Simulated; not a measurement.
The gradient vanishes at this geometry of GaF3 (point group D3h).

```xyz
4

Ga    -0.0001    -0.0001     0.0000
F     -1.4293    -0.9900     0.1645
F     -0.1157     1.5884    -0.7162
F      1.5450    -0.5984     0.5517
```
Charge 0, spin multiplicity 1.

**Question.** Minimum or saddle, according to PBE/def2-TZVP, restricted as run?

**Answer.** Minimum. Harmonic wavenumbers (cm⁻¹): 173, 173, 191, 631, 712, 712.
